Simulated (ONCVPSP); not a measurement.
Logarithmic derivatives: strontium (Sr), ONCV

* Element: Sr
* Generator: ONCVPSP 4.0.1
* Type: optimised norm-conserving Vanderbilt (ONCV)
* Functional: LDA (Perdew-Wang 92)
* Relativity: non-relativistic
* Frozen core: [Ar] 3d10 4s2
* Valence charge: 8
* Reference configuration: 4p6 4d1 5s1
* Partial waves: 5s: rc 3.00 bohr, ncon 4, nbas 9, qcut 2.3 1/bohr, 2 projectors, debl 2.3 Ha; 4p: rc 2.25 bohr, ncon 5, nbas 9, qcut 7.5 1/bohr, 2 projectors, debl 0.6 Ha; 4d: rc 3.35 bohr, ncon 4, nbas 8, qcut 4.9 1/bohr, 2 projectors, debl 3 Ha
* Local potential: polynomial inside 1.60 bohr (lpopt 5, dvloc0 0 Ha)
* Core correction: Teter function, fcfact 3, rcfact 1.35

In the p channel the program set the typed energies aside and used -0.800, 0.250 Ha.

The phase is arctan(r·R′/R) of the radial function R(r), unwrapped; energies in Ha, scanned from -2 to 5 Ha. A pole is an energy at which the radial function vanishes at the test radius. The pseudo phase is shifted by a multiple of π to meet the all-electron one at the reference energy, and phase errors are pseudo minus all-electron; the curves can meet again beyond the range given. Levels narrower than the energy grid can be missing from the lists of poles.

Q: For each channel, where are the poles, and over which energies does the pseudopotential scatter like the atom?

A:

```tsv
channel	radius (bohr)	reference energy (Ha)	poles, all-electron	poles, pseudo	unbroken range about the reference energy with phases within 0.05 rad	phase error 1 Ha above the reference energy (rad)
s	3.05	-0.12	-1.38, 1.16, 4.74	-0.91, 1.11, 3.11	-0.9 to 2.4	-0.009
p	2.29	-0.80	-0.43, 4.09	-0.43, 4.03	the whole range	+0.000
d	3.39	-0.04	0.19, 1.91, 4.72	0.20, 1.94, 4.96	below 0.6	+0.102
```

Note: ghosts flagged at negative energy: s at -25.0 eV; GHOST(+) flagged for s at 86.5 eV. A true bound ghost makes a file unfit for plane-wave use.

Phases in the s channel:

```
E (Ha)  all-electron   pseudo
 -1.98         1.332    1.354
 -1.80         1.302    1.339
 -1.62         1.239    1.320
 -1.44        -0.380    1.296
 -1.26        -1.771    1.263
 -1.08        -1.851    1.209
 -0.90        -1.918   -1.751
 -0.72        -2.004   -2.004
 -0.54        -2.140   -2.147
 -0.36        -2.401   -2.406
 -0.18        -2.963   -2.964
  0.00        -3.744   -3.746
  0.18        -4.197   -4.204
  0.36        -4.410   -4.418
  0.54        -4.526   -4.535
  0.72        -4.600   -4.609
  0.90        -4.653   -4.663
  1.08        -4.696   -4.705
  1.26        -4.734   -4.742
  1.44        -4.770   -4.778
  1.62        -4.809   -4.816
  1.80        -4.854   -4.859
  1.98        -4.915   -4.918
  2.16        -5.011   -5.011
  2.34        -5.197   -5.208
  2.52        -5.694   -5.902
  2.70        -6.765   -7.240
  2.88        -7.332   -7.645
  3.06        -7.536   -7.815
  3.24        -7.634   -7.960
  3.42        -7.693   -8.206
  3.60        -7.733   -9.117
  3.78        -7.762  -10.348
  3.96        -7.785  -10.647
  4.14        -7.804  -10.759
  4.32        -7.821  -10.820
  4.50        -7.836  -10.860
  4.68        -7.849  -10.888
  4.86        -7.863  -10.911
```

Run time: the ONCVPSP run behind this needed 3.4 s (wall time) on one thread (processor not recorded).
